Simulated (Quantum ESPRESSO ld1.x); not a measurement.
Values are calculated unless marked as measured or tabulated.
Problem. The radon ion Rn2+, configuration [Hg] 6p4. Code: ld1.x of Quantum ESPRESSO 7.5. Model: Dirac Kohn-Sham, revPBE, spin-unpolarised, spherical densities, point nucleus; open shells are shared between the two j in proportion to 2j + 1. Some entries of the table are withheld. Estimate them.

orbital     occ.  eigenvalue (hartree)  <r> (bohr)  <r^2> (bohr^2)
1s1/2          2              -3618.99     0.01503       0.0003148
2s1/2          2              -658.934     0.06249        0.004692
2p1/2          2              -633.794     0.05102             (1)
2p3/2          4              -532.675     0.06045             (2)
3s1/2          2              -162.124      0.1625         0.03035
3p1/2          2              -150.767      0.1532         0.02747
3p3/2          4              -127.894      0.1703         0.03371
3d3/2          4              -109.551      0.1475         0.02553
3d5/2          6              -104.765      0.1526         0.02721
4s1/2          2              -39.2030      0.3564             (3)
4p1/2          2              -34.2050      0.3563          0.1446
4p3/2          4              -28.4564      0.3915          0.1741
4d3/2          4              -20.3954      0.3924          0.1776
4d5/2          6              -19.3249      0.4033          0.1875
4f5/2          6              -8.80405      0.4044          0.1937
4f7/2          8              -8.54531      0.4101          0.1992
5s1/2          2              -8.10886      0.7695          0.6625
5p1/2          2              -6.30110      0.8114          0.7404
5p3/2          4              -5.10024      0.8952          0.9010
5d3/2          4              -2.51368       1.054           1.271
5d5/2          6              -2.35052       1.088           1.354
6s1/2          2              -1.48125       1.809           3.660
6p1/2    1.33333              -1.03232       2.075           4.843
6p3/2    2.66667              -0.87113       2.317           6.031

Solution. 
(1) 2p1/2 <r^2> (bohr^2): 0.003277
(2) 2p3/2 <r^2> (bohr^2): 0.004452
(3) 4s1/2 <r^2> (bohr^2): 0.1435

Cost: the calculation behind this took 1.2 s of wall time on one thread (processor not recorded).
